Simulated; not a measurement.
Input (RI-MP2/aug-cc-pV(T+d)Z):
A basis named .json is the Basis Set Exchange file of that set.

Input:
```yaml
crystal:
  periodic: [false, false, false]
  atoms:
    - {symbol: S, position_ang: [-0.00363453, -0.14274570, -1.42474196]}
    - {symbol: H, position_ang: [0.98044135, 0.77796694, -1.50922476]}
    - {symbol: H, position_ang: [-0.97661241, 0.79001560, -1.50559534]}
    - {symbol: S, position_ang: [0.00497619, 0.14272871, 1.42473961]}
    - {symbol: H, position_ang: [0.96571839, -0.80260516, 1.50581212]}
    - {symbol: H, position_ang: [-0.99101385, -0.76510562, 1.50904562]}
basis:
  gaussian:
    orbitals: aug-cc-pV_T+d_Z.json
    fitting: {mean_field: def2-universal-jkfit, correlation: aug-cc-pVTZ-RIFIT.json}
total_charge: 2
magnetization: {spin_polarized: false}
correlation: {method: mp2, electrons: outside_noble_gas}
```

Output:

```
Functional definition: HF
integrals: 0.15 GiB planned
328 factors; integrals over basis functions are off by at most 1.3e0 eV
478 factors; integrals over basis functions are off by at most 7.1e-1 eV
mean field: 0.45 GiB planned
mean field evaluation 1: about -21674.1429 eV, gradient 1.8e1 eV
mean field evaluation 2: about -21675.2560 eV, gradient 6.1e0 eV
mean field evaluation 4: about -21675.4030 eV, gradient 5.5e-1 eV
mean field evaluation 8: about -21675.4064 eV, gradient 1.5e-6 eV
mean field -21675.40635363 eV, -796.5564913777 hartree, gradient 1.5e-6 eV, S^2 0.000000; 0 other end points of the search recorded, 0 dependent functions left out; unrestricted orbitals would lower it
mean field evaluation 16: about -21676.6373 eV, gradient 1.8e-3 eV
unrestricted determinant -21676.63730188 eV, -796.6017278918 hartree, S^2 0.8514
10 core orbitals not correlated
reference -21675.40635363 eV, -796.5564913777 hartree; 7, 7 occupied and 185, 185 virtual orbitals, 478 factors
second order -10.09473255 eV of doubles, -0.00000000 eV of singles
Total energy: -21685.50108617 eV, -796.9274659563 hartree
```

This state (charge 2, singlet) is run at the relaxed geometry of the species with charge 1 and multiplicity 2.
